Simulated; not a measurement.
Calculated with an electronic-structure code (gas phase, PBE0-D4/def2-TZVP geometries, no zero-point term in ΔE). CCSD(T)/CBS adds triple-zeta CCSD(T) − MP2 to the extrapolated MP2 energy (def2 sets, frozen cores). DFT in def2-TZVPP. One conformer a species, not always the lowest.

`OP/N=C/CCl` + `O[SiH3]` → `O[SiH2]PO` + `N=CCCl`  (formal exchange of groups at a P–N bond)

| species | r2SCAN energy (Eh) |
| --- | --- |
| `OP/N=C/CCl` | -1010.69017 |
| `O[SiH3]` | -367.13098 |
| `O[SiH2]PO` | -784.31797 |
| `N=CCCl` | -593.50515 |

(1) Work out ΔE.

Largest T1 diagnostic among the species: 0.013.

Answers

(1) ΔE = (-784.31797) + (-593.50515) − (-1010.69017) − (-367.13098) = -0.00197 Eh = -5.2 kJ/mol. CCSD(T)/CBS gives -2.3 kJ/mol.

From BLYP to BHLYP (50 % exact exchange), in def2-TZVPP and without D4, ΔE moves by +3.8 kJ/mol. At CCSD(T), def2-SVP lies −3.9 kJ/mol from the extrapolated value and def2-TZVPP +2.7 kJ/mol.

Wall-clock times of runs on species here: PBE0-D4/def2-TZVP vibrational analysis (4 runs), 22 s to 2.8 min each. They ran on 2 to 4 threads of Arm Neoverse V1 or Arm Neoverse V2 (where recorded). Some shared hosts; development build.
